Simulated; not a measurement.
Values are calculated unless marked as measured or tabulated.
Ts, 117 electrons, occupied as [Rn] 5f14 6d10 7s2 7p5 (a chosen configuration; the ground configuration is not known). Code: a radial shooting solver on a logarithmic mesh with Libxc functionals. Model: scalar-relativistic Kohn-Sham, r2SCAN, spin-polarised, spherical densities, finite nucleus; open shells are filled with parallel spins first (spin-orbit coupling, left out, can overturn this in heavy ions); meta-GGA in the generalised Kohn-Sham scheme; Fermi nuclear charge, rms radius 6.13 fm (estimated from 0.836 A^(1/3) + 0.57 fm).

Radial electron density D(r) = 4 pi r^2 rho(r):

r (bohr)   D(r) (e/bohr)   spin D(r)
0.0008086          75.07   -0.000125
0.001114           98.83   -0.000153
0.001533           125.9   -0.000170
0.002095           153.1   -0.000153
0.002885           177.1  -0.0000537
0.003973           190.8    0.000217
0.005428           188.8    0.000793
0.007475           172.5     0.00192
0.01029            156.4     0.00378
0.01406            165.3     0.00608
0.01937            208.6     0.00755
0.02646            247.6     0.00562
0.03644            231.4    0.000111
0.05018            196.4   -0.000371
0.06855            227.8     0.00945
0.0944             243.1     0.00794
0.13               179.1   -0.000372
0.1776             190.6      0.0197
0.2446             165.8     0.00197
0.3368             86.83      0.0265
0.4601             86.84      0.0185
0.6337             59.78      0.0209
0.8727             33.07       0.100
1.192              19.93     -0.0371
1.642              9.621       0.192
2.261              4.532       0.507
3.089              2.032       0.363
4.254             0.5896       0.103
5.858            0.08143     0.00986
8.003           0.004587    0.000152

D(r) has 5 maxima, at r = 0.00448, 0.0287, 0.0851, 0.199, 0.453 bohr, and minima at 0.0112, 0.0514, 0.144, 0.371 bohr, inside which lie 1.76, 10.41, 30.25, 62.68 electrons.

The calculation behind this took 0.3 s (wall time) on one thread (processor not recorded).
